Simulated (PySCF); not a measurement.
An unknown gives this computed stick spectrum. Method used: PySCF 2.14.0, density-fitted response routines, TDDFT PBE0/def2-SVPD, vertical, gas phase, core orbitals frozen in the response. Geometries: GFN2-xTB, one conformer each.

```csv
state,E (eV),f,"main configurations (H = HOMO, L = LUMO)"
S1,3.93,0.0006,H→L (99%)
S2,6.09,0.0041,H-1→L (99%)
S3,6.36,0.0054,H→L+1 (95%)
S4,6.56,0.062,H-2→L (96%)
S5,6.97,0.028,H→L+2 (87%)
S6,7.17,0.034,"H-3→L (61%), H→L+3 (32%)"
S7,7.25,0.0036,"H→L+3 (60%), H-3→L (32%)"
S8,7.49,0.041,"H→L+5 (82%), H→L+4 (10%)"
```

Triplets computed (Tamm–Dancoff): 3.30, 5.04, 5.97 eV.

Orbital energies (eV): HOMO-3 -9.17, HOMO-2 -8.40, HOMO-1 -8.09, HOMO -6.87, LUMO -0.87, LUMO+1 0.68, LUMO+2 1.03.

Question: Which structure fits? All have the formula C4H11NOSi.
A. `CCC/C=N/[SiH2]O`
B. `C=N[Si@H](C)OCC`
C. `CCC/C=N\[SiH2]O`
D. `CO[Si]1(N)CCC1`
E. `O[SiH2]NC1CCC1`

Answer: B. Its S1, at 3.93 eV, is the lowest among the candidates; the nearest of the others has S1 at 4.23 eV. S1 is HOMO→LUMO (99%). Löwdin shares by element: HOMO nitrogen 54%, carbon 22% or more, silicon 7% (atoms not listed hold the other 17%); LUMO carbon 41% or more, nitrogen 34%, hydrogen 13% or more. At the same level the other candidates give, for their lowest levels:
- `CCC/C=N\[SiH2]O`: 4.23 eV (f 0.001); 6.42 eV (f 0.059); 6.59 eV (f 0.004); 6.70 eV (f 0.047); 7.10 eV (f 0.037); T1 3.66 eV; HOMO -6.91, LUMO -0.69 eV
- `CCC/C=N/[SiH2]O`: 4.27 eV (f 0.000); 6.35 eV (f 0.073); 6.59 eV (f 0.006); 6.70 eV (f 0.066); 7.10 eV (f 0.008); T1 3.68 eV; HOMO -6.97, LUMO -0.70 eV
- `O[SiH2]NC1CCC1`: 5.99 eV (f 0.026); 6.20 eV (f 0.027); 6.79 eV (f 0.006); 7.02 eV (f 0.054); 7.11 eV (f 0.004); T1 5.78 eV; HOMO -6.77, LUMO 0.35 eV
- `CO[Si]1(N)CCC1`: 6.21 eV (f 0.032); 6.91 eV (f 0.018); 6.99 eV (f 0.024); 7.20 eV (f 0.007); 7.33 eV (f 0.028); T1 5.99 eV; HOMO -6.98, LUMO 0.37 eV

Shape of the structure used: `[CH2:1]=[N:2][Si@H:3]([CH3:4])[O:5][CH2:6][CH3:7]`: C1–N2–Si3–C4 -7°, N2–Si3–O5–C6 -57°, Si3–O5–C6–C7 73°.

Cost: 5 timed runs behind this (TDDFT PBE0/def2-SVPD; inputs of 18 atoms) took 33 s to 1.8 min of wall time each (median 91 s), on one thread of Arm Neoverse N1 or Arm Neoverse V2. The hosts were shared, so the times are rough.
